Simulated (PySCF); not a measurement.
# Static response to an electric field

Species: fac-W(CS)3(CO)3, C6O3S3W (singlet state).
Structure used (PBE0-D3(BJ)/def2-SVP), in Å, numbered top down from 1:
```
atom  x, y, z in Å
W1    -0.041   -0.049   -0.044
C2    -0.043   -0.040    1.982
S3    -0.018    0.001    3.528
C4     0.003   -0.011   -2.157
O5     0.051    0.033   -3.295
C6     1.984   -0.028   -0.004
S7     3.529    0.021    0.061
C8    -2.155   -0.024   -0.039
O9    -3.294    0.012   -0.014
C10   -0.024    1.976   -0.015
S11    0.020    3.522    0.042
C12   -0.011   -2.163   -0.028
O13    0.029   -3.302    0.005
```

Level: CAM-B3LYP/def2-SVPD (PySCF), static field, nuclei fixed, core orbitals frozen in the response. The polarisability tensor in these axes (au):

```
x   233.92  -4.09  -4.17
y    -4.09 233.80  -4.14
z    -4.17  -4.14 233.67
```

Question: Diagonalise the tensor; give its mean and Δα, where Δα² is half the sum of the squared differences of the eigenvalues.

Answer: Principal values 225.53, 237.88 and 237.99 au; mean 233.80 au = 34.65 Å³ = 38.55 × 10⁻⁴⁰ C²·m²/J; Δα = 12.41 au (5 % of the mean).

Question: What is the dipole moment, and where does it point?

Answer: (0.36, 0.37, 0.38) D, 0.64 D in size, pointing from the negative to the positive side. Measured along this direction, the outermost atoms are O5, O13 and O9 at the negative end and S3, S11 and S7 at the positive end.

Question: In TDDFT the mean static polarisability is Σ f/ω² over all singlet excitations (ω in hartree). How much of it do the 10 lowest give? Their energies (eV) and oscillator strengths: 2.77, 0.0000; 2.77, 0.0000; 2.87, 0.0000; 2.92, 0.0001; 2.97, 0.0005; 2.97, 0.0005; 3.19, 0.0000; 3.23, 0.0022; 3.23, 0.0022; 3.39, 0.0163.

Answer: They add up to 1.46 au, 0.6 % of the 233.80 au; the largest single term is 1.06 au, from the state at 3.39 eV. Terms in order: 0.00, 0.00, 0.00, 0.01, 0.04, 0.04, 0.00, 0.16, 0.15, 1.06 au. Higher excitations give the rest. The strengths listed sum to 0.022.

Question: In a dilute gas of rigid molecules at 250 K, how does the orientational term μ²/3kT compare with the electronic polarisability?

Answer: In Gaussian units μ²/3kT = 3.95 Å³ against 34.65 Å³, a ratio of 0.11; the Debye molar polarisation (4π/3)N_A(α + μ²/3kT) is 97.3 cm³/mol, leaving out the vibrational part.

Question: Find the Langevin capture rate constant for H3+ (3.023 u) meeting this molecule (399.852 u), k = 2.342 × 10⁻⁹ cm³/s × √(α in Å³ / reduced mass in u).

Answer: The reduced mass is 3.00 u, so k = 7.96 × 10⁻⁹ cm³/s. The formula leaves out the permanent dipole, which adds to the capture rate.

Geometry: PBE0-D3(BJ)/def2-SVP; no solvent, vibrations or thermal averaging. Atoms past krypton carry effective core potentials; spin–orbit coupling is left out.

The TDDFT CAM-B3LYP/def2-SVPD run behind this (13 atoms in its input) took 8.1 min of wall time on one thread of Intel Xeon 6975P-C, with a peak memory of 1.9 GiB. The host was shared with other jobs, which can slow a run.
